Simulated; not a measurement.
Species: Ba2+. Configuration: [Kr] 4d8 5s2 5p6 4f2 (not the ground configuration).

All-electron calculation, scalar-relativistic Kohn-Sham, LDA (Slater exchange, Perdew-Wang correlation), spin-unpolarised, spherical densities, point nucleus. Program: a radial shooting solver on a logarithmic mesh with Libxc functionals.

Energy parts (eV):
| part | energy |
|---|---|
| total | -221008.01 |
| kinetic | 233273.56 |
| electron-nucleus | -533861.76 |
| Hartree | 84756.07 |
| exchange-correlation | -5175.88 |

Orbitals (lengths in bohr, moments of r in powers of bohr):
orbital	occ.	eigenvalue (eV)	<r>
1s	2	-37249.16	0.02560
2s	2	-5912.180	0.1098
2p	6	-5307.359	0.09621
3s	2	-1265.391	0.2922
3p	6	-1071.477	0.2900
3d	10	-789.5482	0.2663
4s	2	-263.5257	0.6708
4p	6	-200.5153	0.7109
4d	8	-108.8635	0.7892
4f	2	-14.4703	1.231
5s	2	-48.0535	1.598
5p	6	-32.3658	1.850
5d	0	-13.5194	2.698
6s	0	-12.6375	3.812

The highest occupied level is 4f at -14.470 eV. Summed over all electrons, <r^2> = 44.93 bohr^2, which gives a Langevin (diamagnetic) susceptibility term of -35.6 x 10^-6 cm^3/mol.

Run time: the calculation behind this took 0.22 s of wall time on one thread (processor not recorded).
